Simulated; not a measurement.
Effect of the nuclear size on the mendelevium ion Md+, [Rn] 5f13 7s1. Calculated with a radial shooting solver on a logarithmic mesh with Libxc functionals: Dirac Kohn-Sham, PBE, spin-unpolarised, spherical densities, finite nucleus; open shells fill j = l - 1/2 first; Fermi nuclear charge, rms radius 5.89 fm. The rms radius is varied about that value; shifts are against it.

| rms radius (fm) | total energy shift (eV) | density at nucleus (e/bohr^3) | 1s1/2 shift (meV) | 2s1/2 shift (meV) | 5p1/2 shift (meV) | 6s1/2 shift (meV) | 6p1/2 shift (meV) | 7s1/2 shift (meV) | 7p1/2 (empty) shift (meV) |
|---|---|---|---|---|---|---|---|---|---|
| 5.0731 | -230 | 1.477e+07 | -86300 | -16100 | -29.6 | -57.3 | -3.02 | -4.68 | 0.614 |
| 5.4561 | -124 | 1.403e+07 | -46400 | -8650 | -16.0 | -30.8 | -1.63 | -2.52 | 0.330 |
| 5.8921 | 0 | 1.328e+07 | 0.000 | 0.000 | 0.000 | 0.000 | 0.000 | 0.000 | 0.000 |
| 6.3694 | 139 | 1.257e+07 | 52000 | 9690 | 18.0 | 34.5 | 1.84 | 2.82 | -0.368 |
| 6.8879 | 293 | 1.188e+07 | 110000 | 20400 | 38.0 | 72.8 | 3.89 | 5.94 | -0.776 |

Slopes of the eigenvalues against <r^2> in GHz/fm^2, as finite differences over the two radii next to the reference (eigenvalue slopes, not the field-shift constants of lines): 1s1/2 2200000, 2s1/2 411000, 5p1/2 760, 6s1/2 1460, 6p1/2 77.6, 7s1/2 119, 7p1/2 (empty) -15.6.

Time and hardware: 5 timed runs behind this took 0.21 s of wall time each, on one thread of Arm Neoverse V2. The hosts were shared with other jobs, which can slow a run.
